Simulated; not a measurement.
# Which method gave which barrier?

Saddle point of C2H7BClN, singlet (C₂H₇BClN ([CH3][N]([CH3])[BH][Cl]) → C₂H₆BN ([CH3][N]1[BH][CH2]1) + HCl; bonds formed: B1–C5, Cl2–H6; bonds broken: B1–Cl2, C5–H6), PBE0-D4/def2-TZVP structure:

```
12
angstrom
B 0.2785 0.0145 -1.1962
Cl 2.5975 0.6109 -0.9893
N -0.3643 -0.3169 -0.0593
C -0.7785 -1.2352 0.9481
C -0.1145 1.1070 0.0190
H 1.1765 1.1998 -0.6993
H 0.3054 -0.1176 -2.3666
H -0.0867 -1.2257 1.7978
H -1.7787 -0.9857 1.3135
H -0.8014 -2.2408 0.5281
H 0.5281 1.4176 0.8482
H -0.9620 1.7722 -0.1441
```

Computed with an electronic-structure code (basis: def2-TZVPP, with def2-QZVPP for the basis limit); correlated methods freeze the cores. Extrapolation: Hartree–Fock as exp(−7.88 √X), correlation as X^−2.97. Four methods, as single points on the PBE0-D4 structures, gave these electronic barriers from the start structure: 305.0, 335.3, 360.4, 420.8 kJ/mol.

(1) The methods were, in alphabetical order, HF, MP2, r2SCAN-D4, SPW92. Which gave which? (A judgement: the text doesn't fix the answer.)

No T1 diagnostic of these runs exceeds 0.013.

Answers

(1) Computed: SPW92 305.0; r2SCAN-D4 335.3; MP2 360.4; HF 420.8 kJ/mol. For comparison, CCSD(T) at an estimated basis limit (MP2 extrapolated from triple and quadruple zeta, plus CCSD(T) − MP2 in triple zeta) gives 363.4 kJ/mol.

Labels in which every atom is bracketed show which atoms are joined, not bond orders.

For scale, one of the runs: CCSD(T)/def2-TZVPP, 264 basis functions, launched by `dft run in.yaml --threads 8 --pin off --events-out ev --progress --plain --max-ram 19148MiB`. Time: 71 s of wall clock on 8 CPU threads of an Arm Neoverse V2; the host was shared. Peak host memory: 6.6 GiB.
